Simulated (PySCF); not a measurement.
Where the electron goes

C4H9NP2.
Cartesian coordinates in Å at the GFN2-xTB level; atoms count from 1:
```xyz
16
C4H9NP2 angstrom
C      3.4818    0.1725    0.3581
C      2.8461   -0.9729    0.1474
P      1.1162   -1.1892   -0.3318
P      0.3372    0.3187    0.8107
N     -1.2949    0.2496    0.4509
C     -1.8597   -0.6888   -0.4854
C     -2.2072    1.1940    1.0481
H      4.5275    0.1990    0.6208
H      2.9771    1.1234    0.2895
H      3.3977   -1.9062    0.1871
H     -2.9412   -0.5741   -0.5184
H     -1.4473   -0.5308   -1.4871
H     -1.6142   -1.7124   -0.1865
H     -1.6572    1.8357    1.7337
H     -2.6780    1.8174    0.2825
H     -2.9915    0.6731    1.6041
```

Method used: PySCF 2.14.0, density-fitted response routines, TDDFT CAM-B3LYP/def2-SVPD, vertical, gas phase, core orbitals frozen in the response. GFN2-xTB frequencies show an imaginary mode (36i cm⁻¹), so this geometry is no minimum at that level.

Frontier orbitals with the atoms that hold most of them (Löwdin shares over 4%, at most four atoms; ? is withheld):

```
orbital  ε (eV)                           atoms
 LUMO+2    1.45   C2 19%, C1 17%, C7 10%, P3 9%
 LUMO+1    1.07  C7 18%, P4 14%, P3 12%, C2 10%
   LUMO   -0.75                               ?
   HOMO   -6.87  P3 34%, N5 19%, P4 17%, C2 10%
 HOMO-1   -8.05                               ?
 HOMO-2   -9.31  N5 24%, C2 18%, C1 16%, P4 16%
 HOMO-3   -9.83  P4 25%, P3 18%, C2 13%, N5 12%
```

**Question.** Give the leading atoms of the HOMO-1.

**Answer.** P3 (bonded to C and P) 46%; P4 (bonded to N and P) 32%; C2 (bonded to C, P and H) 7%; N5 (bonded to 2 C and P) 4%. By element: phosphorus 78%, carbon 7% or more, nitrogen 4%.

**Question.** Which atoms hold the LUMO, and with what shares?

**Answer.** P4 (bonded to N and P) 40%; P3 (bonded to C and P) 27%; N5 (bonded to 2 C and P) 12%; C2 (bonded to C, P and H) 7%. By element: phosphorus 68%, nitrogen 12%, carbon 7% or more.

**Question.** How does S1 compare with the orbital gap of 6.12 eV?

**Answer.** S1 is at 3.50 eV (f = 0.166), 2.61 eV below the gap, made of HOMO→LUMO (94%). 

**Question.** One configuration dominates each of S1 and S2. Which, and how do the shares of the two leading atoms of either orbital change from the occupied to the empty one?

**Answer.** 
- S1 (3.50 eV, f 0.166), HOMO→LUMO (94%): P3 34% → 27%, N5 19% → 12%, P4 17% → 40%
- S2 (3.77 eV, f 0.0048), HOMO-1→LUMO (96%): P3 46% → 27%, P4 32% → 40%

Löwdin shares depend on the basis, the more so with diffuse functions.

One conformer stands for the species.

Time and hardware: the TDDFT CAM-B3LYP/def2-SVPD run behind this (16 atoms in its input) took 53 s of wall time on one thread of Arm Neoverse V1, with a peak memory of 1 GiB. The host was shared, so the time is rough.
